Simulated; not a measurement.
The same substitution along the group Cl, Br, I.

Isolated molecules relaxed with PBE0-D4/def2-TZVP; ΔE leaves out vibrations. CBS: MP2 limit from def2 TZ/QZ plus the TZ coupled-cluster correction, frozen cores. This one scheme is used for every species. Elements past krypton have def2 core potentials. For Br, I outer-core shells are correlated without core-valence functions, which leaves a few kJ/mol of doubt a bond. Scalar relativity is left out up to krypton. One conformer a species, not always the lowest.

```json
{"reaction": "`C=C[SiH2]Cl` + `BNC` → `BN(C)C=C` + `[SiH3]Cl`", "MP2/CBS(def2) (kJ/mol)": "33"}
{"reaction": "`C=C[SiH2]Br` + `BNC` → `BN(C)C=C` + `[SiH3]Br`", "MP2/CBS(def2) (kJ/mol)": "34"}
{"reaction": "`C=C[SiH2]I` + `BNC` → `BN(C)C=C` + `[SiH3]I`", "MP2/CBS(def2) (kJ/mol)": "35"}
```

Problem. Give the CCSD(T)/CBS values in the same order. (Best estimate.)

Solution. The program gave: 35, 35, 35 kJ/mol.

Largest T1 diagnostic: 0.013, for `BN(C)C=C`.

Wall times of runs on species here: PBE0-D4/def2-TZVP vibrational analysis (8 runs), 13 s to 2.8 min each. They ran on 2 to 4 threads of various Arm Neoverse and Intel Xeon processors (where recorded). Some shared hosts; development build.
